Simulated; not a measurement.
## Two structures, one formula

The two ends of one reaction step of C$_{2}$H$_{10}$AlN, singlet (PBE0-D4/def2-TZVP).

A:

```
14
angstrom
Al -0.3577 0.0794 0.1293
H 1.2381 -1.1277 -1.6778
C 0.3199 -0.9449 1.6490
N -1.6547 -0.6332 -0.8536
H 1.8687 -0.8809 -1.3572
C 0.2484 1.8848 -0.3079
H -0.0403 -0.5284 2.5960
H 1.4132 -0.9207 1.6951
H 0.0125 -1.9939 1.6186
H -2.0696 -1.5371 -0.6951
H -2.1034 -0.1813 -1.6337
H 1.3395 1.9629 -0.2729
H -0.0756 2.2067 -1.3013
H -0.1387 2.6144 0.4116
```

B:

```xyz
14
angstrom
Al -0.1695 -1.1676 -0.3438
H 0.7840 -1.5576 -1.5523
C 0.4102 -1.0845 1.5165
N -1.8754 -0.9003 -0.7440
H 1.4724 1.1477 -0.9871
C 0.8224 1.9142 -0.5606
H -0.2532 -0.4685 2.1299
H 1.4226 -0.6806 1.6062
H 0.4281 -2.0846 1.9628
H -2.6006 -0.6725 -0.0834
H -2.2618 -0.9715 -1.6713
H 1.0290 2.0204 0.5036
H 1.0182 2.8582 -1.0687
H -0.2263 1.6473 -0.7078
```

Basis: def2-TZVPP; cores frozen in the correlated methods. B3LYP uses VWN-RPA correlation.

Question: Which structure is lower at CCSD(T), and by how much? (An estimate is asked for; the value comes from the calculation.)

Answer: By the calculation: B, by 30.5 kJ/mol (electronic energy, against the other). By their contacts, A is a complex of C₂H₈AlN ([CH3][Al]([CH3])[NH2]) + H₂ and B is a complex of CH₆AlN ([CH3][AlH][NH2]) + CH₄.

All methods give the same order:

```
      method  E(B) − E(A) (kJ/mol)
       SPW92                 -27.1
      PBE-D4                 -26.4
     BLYP-D4                 -28.8
   r2SCAN-D4                 -27.2
      B97M-V                 -43.3
     PBE0-D4                 -29.6
    B3LYP-D4                 -31.6
  r2SCAN0-D4                 -29.5
    BHLYP-D4                 -36.3
CAM-B3LYP-D4                 -33.9
     wB97X-V                 -32.2
     wB97M-V                 -28.9
      B2PLYP                 -31.6
    PBE-QIDH                 -30.0
  RPA on PBE                 -32.3
          HF                 -48.6
         MP2                 -26.0
        CCSD                 -33.5
     CCSD(T)                 -30.5
```

The T1 diagnostic stays at or below 0.010.

Labels in which every atom is bracketed show which atoms are joined, not bond orders.

For scale, one of the runs: CCSD(T)/def2-TZVPP, 275 basis functions, launched by `dft run in.yaml --threads 4 --pin off --events-out ev --progress --plain --max-ram 9574MiB`. Hardware: 4 CPU threads of an AMD EPYC, shared host. Wall time 4.8 min; peak host memory 7.4 GiB.
